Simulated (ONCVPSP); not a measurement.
**PW91 ONCV dataset for In (Z = 49), scalar-relativistic all-electron reference.**

The input file (ONCVPSP 4.0.1):

```
# ATOM AND REFERENCE CONFIGURATION
# atsym  z   nc   nv     iexc    psfile
  In 49.00    9    2  -109134      upf
#
#   n    l    f
    1    0    2.00
    2    0    2.00
    2    1    6.00
    3    0    2.00
    3    1    6.00
    3    2   10.00
    4    0    2.00
    4    1    6.00
    4    2   10.00
    5    0    2.00
    5    1    1.00
#
# PSEUDOPOTENTIAL AND OPTIMIZATION
# lmax
    1
#
#   l,   rc,      ep,       ncon, nbas, qcut
    0    1.85    0.00    3    6    3.50
    1    2.20    0.00    3    7    4.30
#
# LOCAL POTENTIAL
# lloc, lpopt,  rc(5),   dvloc0
    4    1    1.70    6.00
#
# VANDERBILT-KLEINMAN-BYLANDER PROJECTORs
# l, nproj, debl
    0    2    2.90
    1    2    3.90
#
# MODEL CORE CHARGE
# icmod, fcfact, rcfact
    3    4.75    1.25
#
# LOG DERIVATIVE ANALYSIS
# epsh1, epsh2, depsh
   -2.00    5.00    0.02
#
# OUTPUT GRID
# rlmax, drl
    6.00    0.01
#
# TEST CONFIGURATIONS
# ncnf
    4
# nvcnf
#   n    l    f
    2
    5    0    2.00
    5    1    0.00
#
    2
    5    0    1.00
    5    1    0.00
#
    2
    5    0    2.00
    5    1    0.50
#
    2
    5    0    0.00
    5    1    3.00
#
```

Command:

```bash
oncvpsp.x < In.dat > In.out
```

Resulting log (shortened: citation, most of the input echo, consistency checks and plot data are left out):

```
ONCVPSP  (Optimized Norm-Conservinng Vanderbilt PSeudopotential)
scalar-relativistic version 4.0.1

#   n    l    f        energy (Ha)
    1    0    2.00    -1.0200824E+03
    2    0    2.00    -1.5273966E+02
    2    1    6.00    -1.3710260E+02
    3    0    2.00    -2.8982148E+01
    3    1    6.00    -2.3861483E+01
    3    2   10.00    -1.5908576E+01
    4    0    2.00    -4.3988700E+00
    4    1    6.00    -2.8727146E+00
    4    2   10.00    -6.8596323E-01
    5    0    2.00    -3.0450285E-01
    5    1    1.00    -9.4017059E-02

Reference configufation results
  iterations    27
  all-electron total energy (Ha)   -5.88251772D+03

Begin loop to  construct optimized pseudo wave functions
and semi-local pseudopoentials for all angular momenta

   Wellstate for l =  0  n =  7
     eigenvalue =   2.5955
     asymptotic potential =   3.0955
     half-point radius =  3.6775

Calculating optimized projector #   1

 for l=   0

    Fraction of norm inside rc  0.215731
    Optimizing pswf for qcut=   3.49 a_B^-1,  ecut=   6.09 Ha
    Residual kinetic energy error=  3.34D-04 Ha
 ERROR pspot:  first pseudo wave function has node,          program will stop
 ERROR pspot: try changing psp parameters for this l
```

The run stopped because the optimised pseudo-wave of the first projector has a node, so the radial equation cannot be inverted for a potential.

The run took about 0.3 s on one core of a shared server CPU.
